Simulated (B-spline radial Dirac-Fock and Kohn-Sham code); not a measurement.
**Fr⁷⁵⁺: scattering cross sections and density moments**

System: francium as Fr⁷⁵⁺, 1s2 2s2 2p6 3s2.

These are calculated numbers from an atomic code on a B-spline grid; the model is relativistic Hartree-Fock (Dirac-Fock) wave functions, averaged over the configuration.

```
Sum of ⟨r⟩                          : 0.7793 bohr
Sum of ⟨r²⟩                         : 0.08223 bohr²
Sum of ⟨1/r⟩                        : 444.37 per bohr
Langevin diamagnetic susceptibility : -0.0651 × 10⁻⁶ cm³/mol
Lamb shielding (α²/3)Σ⟨1/r⟩         : 7888 ppm
```

Coherent scattering is the Thomson cross section weighted by f₀², without anomalous dispersion; incoherent scattering is Klein-Nishina weighted by S. The Lamb formula is the non-relativistic shielding expression. Electron correlation is left out. A dash stands where the photon energy is too low for the impulse approximation behind that column.

| hν (keV) | coherent (b) | incoherent (b) | incoherent per electron (b) |
| --- | --- | --- | --- |
| 1 | 95.76 | – | – |
| 5 | 95.02 | – | – |
| 8.0478 | 93.80 | – | – |
| 17.4793 | 87.16 | – | – |
| 20 | 84.84 | – | – |
| 30 | 74.64 | – | – |
| 200 | 9.939 | 3.398 | 0.283 |
| 1000 | 0.5947 | 2.400 | 0.200 |

Incoherent scattering overtakes coherent scattering between 200 and 1000 keV.
